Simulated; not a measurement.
Reactions of H6NSbSi, SMILES `[NH2][SbH][SiH3]`.

Gas-phase electronic energies from the program, PBE0-D4/def2-TZVP geometries. CCSD(T)/CBS is the MP2 limit (def2-TZVPP, def2-QZVPP) plus CCSD(T) − MP2 in def2-TZVPP, frozen cores. This one scheme is used for every species. Functionals use def2-TZVPP. Elements past krypton have def2 core potentials. For Ga, Ge, Sb outer-core shells are correlated without core-valence functions, which leaves a few kJ/mol of doubt a bond. Scalar relativity is left out up to krypton. Each species was taken in one conformer, which may not be the lowest.

```json
{"reaction": "`[NH2][SbH][SiH3]` + `[OH][Ga]([OH])[F]` → `[OH][Ga]([F])[O][SiH3]` + `[NH2][SbH2]`", "PBE0-D4 (kJ/mol)": "-54", "r2SCAN-D4 (kJ/mol)": "-64", "B2PLYP (kJ/mol)": "-73", "CCSD(T)/CBS(def2) (kJ/mol)": "-67"}
{"reaction": "`[NH2][SbH][SiH3]` + `O[Si](O)(Cl)Cl` → `O[Si](Cl)(Cl)O[SiH3]` + `[NH2][SbH2]`", "PBE0-D4 (kJ/mol)": "-62", "r2SCAN-D4 (kJ/mol)": "-71", "B2PLYP (kJ/mol)": "-80", "CCSD(T)/CBS(def2) (kJ/mol)": "-75"}
{"reaction": "`[NH2][SbH][SiH3]` + `[SiH3]S[CH2][GeH3]` → `[SiH3][S][SbH][SiH3]` + `N[CH2][GeH3]`", "PBE0-D4 (kJ/mol)": "-52", "r2SCAN-D4 (kJ/mol)": "-46", "B2PLYP (kJ/mol)": "-45", "CCSD(T)/CBS(def2) (kJ/mol)": "-47"}
{"reaction": "`[NH2][SbH][SiH3]` + `C=C(N)S` → `C=C(N)S[SiH3]` + `[NH2][SbH2]`", "PBE0-D4 (kJ/mol)": "-28", "r2SCAN-D4 (kJ/mol)": "-30", "B2PLYP (kJ/mol)": "-31", "CCSD(T)/CBS(def2) (kJ/mol)": "-31"}
{"reaction": "`[NH2][SbH][SiH3]` + `N=C[O][AlH2]` → `[AlH2][O]/C=N\\[SiH3]` + `[NH2][SbH2]`", "PBE0-D4 (kJ/mol)": "-7", "r2SCAN-D4 (kJ/mol)": "-14", "B2PLYP (kJ/mol)": "-20", "CCSD(T)/CBS(def2) (kJ/mol)": "-13"}
{"reaction": "`[NH2][SbH][SiH3]` + ethanol → `CCO[SiH3]` + `[NH2][SbH2]`", "PBE0-D4 (kJ/mol)": "-45", "r2SCAN-D4 (kJ/mol)": "-55", "B2PLYP (kJ/mol)": "-64", "CCSD(T)/CBS(def2) (kJ/mol)": "-57"}
{"reaction": "`[NH2][SbH][SiH3]` + `O[SiH](F)F` → `F[SiH](F)O[SiH3]` + `[NH2][SbH2]`", "PBE0-D4 (kJ/mol)": "-59", "r2SCAN-D4 (kJ/mol)": "-69", "B2PLYP (kJ/mol)": "-78", "CCSD(T)/CBS(def2) (kJ/mol)": "-72"}
{"reaction": "`[NH2][SbH][SiH3]` + H–F → `[F][SbH][SiH3]` + NH₃", "PBE0-D4 (kJ/mol)": "-48", "r2SCAN-D4 (kJ/mol)": "-57", "B2PLYP (kJ/mol)": "-55", "CCSD(T)/CBS(def2) (kJ/mol)": "-46"}
{"reaction": "`[NH2][SbH][SiH3]` + CH₄ → `[CH3][SbH][NH2]` + SiH₄", "PBE0-D4 (kJ/mol)": "59", "r2SCAN-D4 (kJ/mol)": "56", "B2PLYP (kJ/mol)": "48", "CCSD(T)/CBS(def2) (kJ/mol)": "48"}
```

Largest T1 diagnostic: 0.015, for `N=C[O][AlH2]`.

Wall times of runs on species here (2 to 12 atoms): PBE0-D4/def2-TZVPP single point (23 runs), 0.15 to 6 s each on 2 to 4 threads, plus one NVIDIA H100 GPU for one of the runs; CCSD(T)/def2-QZVPP single point (4 runs), 0.75 to 12 s each on 2 threads; PBE0-D4/def2-TZVP relaxation (23 runs), 0.76 s to 2.6 min each on 2 to 4 threads, plus one NVIDIA H100 GPU for one of the runs; PBE0-D4/def2-TZVP vibrational analysis (21 runs), 1.2 s to 5.6 min each on 2 to 4 threads. They ran on various AMD EPYC, Arm Neoverse and Intel Xeon processors (where recorded). Some hosts and some GPUs were shared with other jobs. The program was a development build.
